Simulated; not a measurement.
`O[SiH](O)[SiH2][SiH3]` + `NCN` → `NCN[SiH3]` + `O[SiH](O)[SiH3]`  (cleavage of the Si–Si bond)

Computed with an electronic-structure code on PBE0-D4/def2-TZVP structures; ΔE is electronic, products minus reactants. CCSD(T)/CBS adds triple-zeta CCSD(T) − MP2 to the extrapolated MP2 energy (def2 sets, frozen cores). This one scheme is used for every species. DFT in def2-TZVPP. Each species was taken in one conformer, which may not be the lowest.

`O[SiH](O)[SiH2][SiH3]`:

Cartesian coordinates in Å:
```
O -2.334 -0.524 1.692
Si -1.258 -0.726 0.461
O -1.815 -0.144 -0.977
Si 0.754 0.429 0.782
Si 2.011 0.436 -1.189
H -2.508 0.373 1.982
H -1.090 -2.201 0.399
H -2.596 -0.554 -1.353
H 0.460 1.832 1.196
H 1.527 -0.214 1.883
H 1.298 1.209 -2.239
H 2.200 -0.960 -1.667
H 3.351 1.044 -0.971
```

`NCN`:

Cartesian coordinates in Å:
```
N -1.036 -0.088 0.847
C -0.191 -0.388 -0.280
N 1.105 0.280 -0.235
H -0.504 -0.192 1.703
H -1.359 0.871 0.810
H -0.771 -0.165 -1.187
H 0.006 -1.464 -0.288
H 1.741 -0.118 -0.916
H 1.010 1.265 -0.454
```

`NCN[SiH3]`:

```xyz
12

N    -1.815    0.523   -0.847
C    -0.927   -0.283   -0.036
N     0.221    0.496    0.338
Si    1.804   -0.133    0.530
H    -2.686    0.040   -1.028
H    -1.380    0.740   -1.736
H    -0.553   -1.190   -0.539
H    -1.508   -0.624    0.833
H    -0.031    1.370    0.774
H     2.002   -1.031    1.708
H     2.725    1.023    0.680
H     2.147   -0.932   -0.678
```

`O[SiH](O)[SiH3]`:

```xyz
10

O    -1.600   -1.180    0.110
Si   -0.013   -0.798   -0.120
O     0.925   -1.148    1.188
Si    0.300    1.499   -0.469
H    -2.081   -0.690    0.779
H     0.368   -1.639   -1.283
H     1.027   -2.071    1.429
H    -0.244    2.267    0.687
H    -0.425    1.931   -1.695
H     1.741    1.829   -0.626
```

CCSD(T)/CBS gives -35.1 kJ/mol.

Problem. Another level gave -39.7 kJ/mol. Which?
A. PBE0-D4/def2-TZVPP
B. r2SCAN/def2-TZVPP
C. SCS-MP2/def2-TZVPP
D. B2PLYP/def2-TZVPP

Solution. D. B2PLYP -39.7, r2SCAN -29.4, PBE0-D4 -22.1, SCS-MP2/def2-TZVPP -45.6 kJ/mol.

Largest T1 diagnostic among the species: 0.013.

From PBE to PBE0 (25 % exact exchange), in def2-TZVPP and without D4, ΔE moves by −5.4 kJ/mol. In def2-TZVPP, CCSD(T) changes the Hartree–Fock value by +17.8 kJ/mol (the triples alone add +2.6 kJ/mol) and MP2 changes it by +10.5 kJ/mol.

CCSD(T)/CBS has its own doubt, a few kJ/mol and more with outer-core shells, so smaller differences from it don't rank the levels.

Wall-clock times of runs on species here (9 to 13 atoms): PBE0-D4/def2-TZVPP single point (4 runs), 1.9 to 5 s each on 2 to 4 threads; PBE0-D4/def2-TZVP relaxation (4 runs), 7 to 93 s each on 2 to 4 threads, plus one NVIDIA H100 GPU for one of the runs; CCSD(T)/def2-TZVPP single point (4 runs), 4.2 s to 5.5 min each on 2 to 4 threads, plus one NVIDIA H100 GPU for one of the runs; PBE0-D4/def2-TZVP vibrational analysis (2 runs), 65 to 72 s each on 2 threads, plus one NVIDIA H100 GPU for one of the runs. They ran on various AMD EPYC and Arm Neoverse processors. The hosts and some GPUs were shared with other jobs. The program was a development build.
